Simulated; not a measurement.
```yaml
crystal:
  periodic: [false, false, false]
  atoms:
    - {symbol: Zn, position_ang: [0.662642, 0.623563, 0.001279]}
    - {symbol: Cl, position_ang: [-4.586928, -4.744609, 15.465013]}
    - {symbol: Cl, position_ang: [-4.819861, -4.299745, -15.510423]}
    - {symbol: O, position_ang: [2.180130, 1.467523, 1.011079]}
    - {symbol: C, position_ang: [2.379614, 2.307591, 0.014001]}
    - {symbol: O, position_ang: [3.267671, 3.180723, 0.021232]}
    - {symbol: O, position_ang: [1.542054, 2.133147, -0.989955]}
    - {symbol: Cl, position_ang: [-1.524770, 0.894536, 0.769167]}
    - {symbol: Cl, position_ang: [0.899438, -1.562729, -0.781393]}
basis:
  gaussian: {orbitals: def2-TZVPD}
total_charge: -4
magnetization: {spin_polarized: true, initial_magnetization: 2}
hamiltonian: {xc: pbe0, dispersion: d4}
scf: {omitted_lower_state_checks: [starts]}
output: {orbitals: {seedname: orbitals}}
```

```sh
$ dft run in.yaml --threads 4 --pin off --events-out ev --progress --plain --max-ram 4787MiB
```

(1) Does this run fit into the memory that it is given?

Answers

(1) No. It has 392 basis functions, and the program plans for 6 GiB where 5 GiB are given.

The PBE0-D4/def2-TZVPD single point behind this (9 atoms in its input) lasted 8.1 s of wall time on 4 threads of Intel Xeon at 2.5 GHz. The host was shared, so the time is rough. The program was a development build.
